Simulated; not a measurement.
Results of a calculation; reference values are marked as such.
Isoelectronic series with 4 electrons, all held in the configuration [He] 2s2, which need not be the ground one along the series. Level of theory: Dirac Kohn-Sham, PBE, spin-unpolarised, spherical densities, finite nucleus; Fermi nuclear charge, rms radius of each element as measured or else 0.836 A^(1/3) + 0.57 fm (a radial shooting solver on a logarithmic mesh with Libxc functionals). Total energies (hartree) and orbital eigenvalues (eV):

ion	E (hartree)	2s1/2	1s1/2
Sg102+	-17062.7950	-46556.90	-181288.3
Bh103+	-17481.8322	-47763.76	-185702.5
Hs104+	-17910.6015	-49001.26	-190216.1
Mt105+	-18347.9667	-50267.09	-194816.6
Ds106+	-18795.7690	-51565.95	-199523.5
Rg107+	-19254.8065	-52900.20	-204345.0
Cn108+	-19724.2361	-54268.21	-209271.7
Fl110+	-20697.4968	-57115.12	-219473.6
Mc111+	-21202.7274	-58598.41	-224763.0
Lv112+	-21719.9167	-60121.12	-230172.6
Ts113+	-22250.8038	-61688.15	-235720.5
Og114+	-22795.4570	-63300.19	-241407.0

Time and hardware: 12 timed runs behind this took 0.02 to 4.2 s of wall time each (median 0.03 s), on one thread of AMD EPYC 7R43. The hosts were shared, so the times are rough.
